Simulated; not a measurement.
Reaction (formal exchange of groups at a B–S bond): `BS` + `NC([SiH3])[SiH2]Cl` → `BC([SiH3])[SiH2]Cl` + `NS`

Isolated molecules relaxed with PBE0-D4/def2-TZVP; ΔE leaves out vibrations. CCSD(T)/CBS adds triple-zeta CCSD(T) − MP2 to the extrapolated MP2 energy (def2 sets, frozen cores). This one scheme is used for every species. DFT in def2-TZVPP. B3LYP here is the variant with VWN-RPA as its local correlation; programs differ in this. One conformer a species, not always the lowest.

```json
{"level": "PBE-D4", "ΔE (kJ/mol)": "73.7", "difference from CCSD(T)/CBS": "5.4"}
{"level": "r2SCAN-D4", "ΔE (kJ/mol)": "71.4", "difference from CCSD(T)/CBS": "3.1"}
{"level": "PBE0-D4", "ΔE (kJ/mol)": "69.9", "difference from CCSD(T)/CBS": "1.6"}
{"level": "B3LYP-D4", "ΔE (kJ/mol)": "72.5", "difference from CCSD(T)/CBS": "4.2"}
{"level": "ωB97X-V", "ΔE (kJ/mol)": "68.3", "difference from CCSD(T)/CBS": "0.0"}
{"level": "ωB97M-V", "ΔE (kJ/mol)": "66.3", "difference from CCSD(T)/CBS": "-2.0"}
{"level": "B2PLYP", "ΔE (kJ/mol)": "71.8", "difference from CCSD(T)/CBS": "3.5"}
{"level": "PBE", "ΔE (kJ/mol)": "73.2", "difference from CCSD(T)/CBS": "4.9"}
{"level": "r2SCAN", "ΔE (kJ/mol)": "71.3", "difference from CCSD(T)/CBS": "3.0"}
{"level": "PBE0", "ΔE (kJ/mol)": "69.4", "difference from CCSD(T)/CBS": "1.1"}
{"level": "B3LYP", "ΔE (kJ/mol)": "71.7", "difference from CCSD(T)/CBS": "3.4"}
{"level": "HF/def2-TZVPP", "ΔE (kJ/mol)": "66.0", "difference from CCSD(T)/CBS": "-2.3"}
{"level": "MP2/def2-TZVPP", "ΔE (kJ/mol)": "71.2", "difference from CCSD(T)/CBS": "2.9"}
{"level": "SCS-MP2/def2-TZVPP", "ΔE (kJ/mol)": "69.9", "difference from CCSD(T)/CBS": "1.6"}
{"level": "CCSD/def2-TZVPP", "ΔE (kJ/mol)": "70.4", "difference from CCSD(T)/CBS": "2.1"}
{"level": "CCSD(T)/def2-TZVPP", "ΔE (kJ/mol)": "72.2", "difference from CCSD(T)/CBS": "3.9"}
{"level": "HF/def2-QZVPP", "ΔE (kJ/mol)": "64.1", "difference from CCSD(T)/CBS": "-4.2"}
{"level": "MP2/def2-QZVPP", "ΔE (kJ/mol)": "68.3", "difference from CCSD(T)/CBS": "0.0"}
{"level": "SCS-MP2/def2-QZVPP", "ΔE (kJ/mol)": "67.3", "difference from CCSD(T)/CBS": "-1.0"}
{"level": "HF/CBS(def2)", "ΔE (kJ/mol)": "63.8", "difference from CCSD(T)/CBS": "-4.5"}
{"level": "MP2/CBS(def2)", "ΔE (kJ/mol)": "67.3", "difference from CCSD(T)/CBS": "-1.0"}
{"level": "CCSD/CBS(def2)", "ΔE (kJ/mol)": "66.4", "difference from CCSD(T)/CBS": "-1.9"}
{"level": "CCSD(T)/CBS", "ΔE (kJ/mol)": "68.3", "difference from CCSD(T)/CBS": "0"}
```

Largest T1 diagnostic among the species: 0.015.

In def2-TZVPP, CCSD(T) changes the Hartree–Fock value by +6.2 kJ/mol (the triples alone add +1.8 kJ/mol) and MP2 changes it by +5.3 kJ/mol. From PBE to PBE0 (25 % exact exchange), in def2-TZVPP and without D4, ΔE moves by −3.8 kJ/mol.

CCSD(T)/CBS has its own doubt, a few kJ/mol and more with outer-core shells, so smaller differences from it don't rank the levels.

Wall-clock times of runs on species here (5 to 13 atoms): B97M-V/def2-TZVPP single point (2 runs), 1.9 s each on 2 threads; PBE0-D4/def2-TZVPP single point (4 runs), 0.55 to 6 s each on 2 to 4 threads; B3LYP-D4/def2-TZVPP single point (4 runs), 0.75 to 9 s each on 2 to 4 threads; CCSD(T)/def2-QZVPP single point (2 runs), 5.5 to 12 s each on 2 threads, plus one NVIDIA H100 GPU for one of the runs; PBE0-D4/def2-TZVP relaxation (4 runs), 4.1 s to 2.7 min each on 2 to 4 threads; CCSD(T)/def2-TZVPP single point (4 runs), 1.5 s to 15 min each on 2 to 4 threads. They ran on AMD EPYC 7R13 or Arm Neoverse V1. The hosts and some GPUs were shared, and the program was a development build.
